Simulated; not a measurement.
Species: Th4+. Configuration: [Hg] 6p5.75 7s0.25 (fractional occupations, a model configuration).

Method: scalar-relativistic Kohn-Sham, B86b exchange with PBE correlation, spin-polarised, spherical densities, point nucleus; open shells are filled with parallel spins first (spin-orbit coupling, left out, can overturn this in heavy ions); computed with a radial shooting solver on a logarithmic mesh with Libxc functionals.

Energy parts (hartree):
total: -26446.6632
kinetic: 30866.0465
electron-nucleus: -66621.6728
Hartree: 9763.0304
exchange-correlation: -454.0672

Orbitals (lengths in bohr, moments of r in powers of bohr; <r^-3> diverges for s and p1/2; r(max) is where P^2 peaks):
| orbital | occ. | eigenvalue (hartree) | <r^-3> | r(max) |
|---|---|---|---|---|
| 1s up | 1 | -4046.360 | - | 0.008436 |
| 1s down | 1 | -4046.359 | - | 0.008436 |
| 2s up | 1 | -751.3635 | - | 0.04990 |
| 2s down | 1 | -751.3633 | - | 0.04990 |
| 2p up | 3 | -628.6265 | 43320 | 0.04243 |
| 2p down | 3 | -628.6262 | 43320 | 0.04243 |
| 3s up | 1 | -189.2767 | - | 0.1411 |
| 3s down | 1 | -189.2764 | - | 0.1411 |
| 3p up | 3 | -155.0258 | 10420 | 0.1434 |
| 3p down | 3 | -155.0255 | 10420 | 0.1434 |
| 3d up | 5 | -124.3986 | 1179 | 0.1171 |
| 3d down | 5 | -124.3983 | 1179 | 0.1171 |
| 4s up | 1 | -48.54975 | - | 0.3147 |
| 4s down | 1 | -48.54923 | - | 0.3147 |
| 4p up | 3 | -37.35698 | 2705 | 0.3355 |
| 4p down | 3 | -37.35644 | 2705 | 0.3355 |
| 4d up | 5 | -25.77845 | 277.6 | 0.3390 |
| 4d down | 5 | -25.77784 | 277.6 | 0.3390 |
| 4f up | 7 | -13.38333 | 61.17 | 0.2963 |
| 4f down | 7 | -13.38270 | 61.17 | 0.2963 |
| 5s up | 1 | -11.68102 | - | 0.6594 |
| 5s down | 1 | -11.67974 | - | 0.6595 |
| 5p up | 3 | -8.27181 | 619.3 | 0.7324 |
| 5p down | 3 | -8.27051 | 619.3 | 0.7325 |
| 5d up | 5 | -4.60459 | 51.11 | 0.8335 |
| 5d down | 5 | -4.60252 | 51.15 | 0.8334 |
| 6s up | 1 | -2.92232 | - | 1.406 |
| 6s down | 1 | -2.91418 | - | 1.405 |
| 6p up | 3 | -2.05936 | 112.6 | 1.654 |
| 6p down | 2.75 | -2.04920 | 113.0 | 1.652 |
| 7s up | 0.25 | -1.09857 | - | 2.999 |
| 7s down | 0 | -1.08253 | - | 2.991 |

The highest occupied level is 7s up at -29.894 eV. Summed over all electrons, <r^2> = 49.07 bohr^2, which gives a Langevin (diamagnetic) susceptibility term of -38.9 x 10^-6 cm^3/mol. The density falls to 0.001 e/bohr^3 at r = 3.68 bohr.

The calculation behind this took 0.47 s of wall time on one thread (processor not recorded).
